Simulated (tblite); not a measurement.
A tight-binding relaxation on `C[Si@@H]1C[Si@@H]([GeH2][SiH3])[C@H]1F`.

Computed with GFN2-xTB geometry optimisation, gas phase (tblite 0.8.0). Start geometry: from a force field or distance geometry. The command runs a driver script over a list of jobs; the input below is this job's line of settings and its coordinates in Å.

Command:
```bash
OMP_NUM_THREADS=1 python probes_run.py task.json out
```

Input:
```
{"job": {"kind": "relax", "xc": "GFN2-xTB", "basis": "xTB"}, "charge": 0, "multiplicity": 1}
C     -3.159900    -0.221200     0.442600
Si    -1.991000     0.327800    -0.877500
C     -0.575300    -0.937000    -1.002000
Si    -0.124100    -0.240600     0.677900
Ge     2.047800    -0.415600     1.317900
Si     3.522600     0.132200    -0.367400
C     -0.660000     1.396400    -0.068600
F      0.256300     1.899900    -0.946000
H     -2.870000    -1.246400     0.775100
H     -4.233000    -0.145100     0.178800
H     -3.022100     0.426400     1.340400
H     -2.526200     0.804900    -2.114400
H     -0.917900    -1.980100    -0.997600
H      0.095000    -0.606600    -1.802700
H     -1.129700    -0.604700     1.714000
H      2.277600     0.538000     2.538200
H      2.341600    -1.841300     1.823500
H      3.128100    -0.456200    -1.649000
H      4.825700    -0.459700     0.012400
H      3.729400     1.581500    -0.421800
H     -1.024000     2.064400     0.735100
```

Output:
```
step      E/eV     max force
  0    -675.09652    2.047
  1    -675.34097    1.152
  2    -675.52525    1.009
  3    -675.67452    1.020
  4    -675.76020    0.674
  5    -675.80712    0.423
  6    -675.83631    0.408
  7    -675.86852    0.420
  8    -675.90078    0.484
  9    -675.92787    0.406
... (174 lines left out)
184    -676.49211    0.015
185    -676.49216    0.017
186    -676.49222    0.018
187    -676.49228    0.018
188    -676.49234    0.014
189    -676.49240    0.016
190    -676.49244    0.013
191    -676.49247    0.013
192    -676.49250    0.010
193    -676.49252    0.009
```

«max force» is the largest atomic force in eV/Å.

Q: From which step on does the largest force stay under 0.1 eV/Å, and how much energy is left to gain from there?

A: From step 119 (0.097 eV/Å), 27.1 meV above the end.

In short: energy lowered by 32.2 kcal/mol over 193 steps; largest atomic force 0.009 eV/Å at the end.

Q: Give the final coordinates.

A: 1.344 Å rms from the input after alignment:
```
atom  x, y, z in Å
C1    -3.3338    0.3860   -0.7000
Si2   -1.4453    0.2606   -0.6160
C3    -0.7903   -1.4794   -0.1423
Si4    0.0937   -0.8367    1.4419
Ge5    2.3606   -0.3610    1.1145
Si6    3.1042    0.5053   -0.9298
C7    -0.6922    0.8901    1.0477
F8     0.3539    1.8183    0.8582
H9    -3.7969   -0.0575    0.1763
H10   -3.7145   -0.1326   -1.5735
H11   -3.6588    1.4195   -0.7616
H12   -0.7828    0.8710   -1.7729
H13   -1.5745   -2.2071    0.0494
H14   -0.1248   -1.9301   -0.8751
H15   -0.4139   -1.4388    2.6835
H16    2.7997    0.5218    2.2624
H17    3.1634   -1.6077    1.4686
H18    2.4978   -0.2512   -2.0333
H19    4.5580    0.3780   -1.0695
H20    2.7496    1.9119   -1.0899
H21   -1.3621    1.3567    1.7702
```

On Arm Neoverse N1, one thread, shared host, this took 4.0 s of wall time.
Labels such as C1 count atoms from 1, the log's own numbers from 0.
